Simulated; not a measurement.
Reactions of C$_{3}$H$_{5}$FSe (`CC(F)C=[Se]`).

Program: an electronic-structure code. Geometries: PBE0-D4/def2-TZVP. ΔE: electronic, gas phase. CCSD(T)/CBS is the MP2 limit (def2-TZVPP, def2-QZVPP) plus CCSD(T) − MP2 in def2-TZVPP, frozen cores. This one scheme is used for every species. Triplets are unrestricted, without spin–orbit coupling. def2 core potentials past Kr. For Se, Sn outer-core shells are correlated without core-valence functions, which leaves a few kJ/mol of doubt a bond. Scalar relativity is left out up to krypton. One conformer a species, not always the lowest.

Question: Order these by ΔE at CCSD(T)/CBS, lowest first. (An estimate is asked.)
A. `CC(F)C=[Se]` + H₂ → `C=[Se]` + `CCF`
B. `CC(F)C=[Se]` → `CC=[Se]` + `[CH]F`
C. `CC(F)C=[Se]` + `OCF` → `CC(F)OCF` + `C=[Se]`
D. `CC(F)C=[Se]` + H₂ → `FCC=[Se]` + CH₄
E. `CC(F)C=[Se]` → `C/C=C(\F)[SeH]`
F. `CC(F)C=[Se]` + `C=CN[SiH2]Cl` → `C=CN(C)[SiH2]Cl` + `FCC=[Se]`
G. `CC(F)C=[Se]` → `FCC=[Se]` + `[CH2]` (triplet)
H. `CC(F)C=[Se]` + `[BH]1[NH][SnH2]1` → `[CH3][SnH]1[BH][NH]1` + `FCC=[Se]`

Answer: D (-47.8 kJ/mol), A (-35.6 kJ/mol), H (-11.9 kJ/mol), E (+1.9 kJ/mol), C (+12.9 kJ/mol), F (+41.1 kJ/mol), B (+374.8 kJ/mol), G (+455.3 kJ/mol).

Largest T1 diagnostic: 0.018, for `[CH]F`.

Wall times of runs on species here: PBE0-D4/def2-TZVP vibrational analysis (14 runs), 0.15 s to 5 min each. They ran on 2 to 4 threads of various AMD EPYC, Arm Neoverse and Intel Xeon processors (where recorded), plus one NVIDIA H100 GPU for one of the runs. Some shared hosts and GPUs; development build.
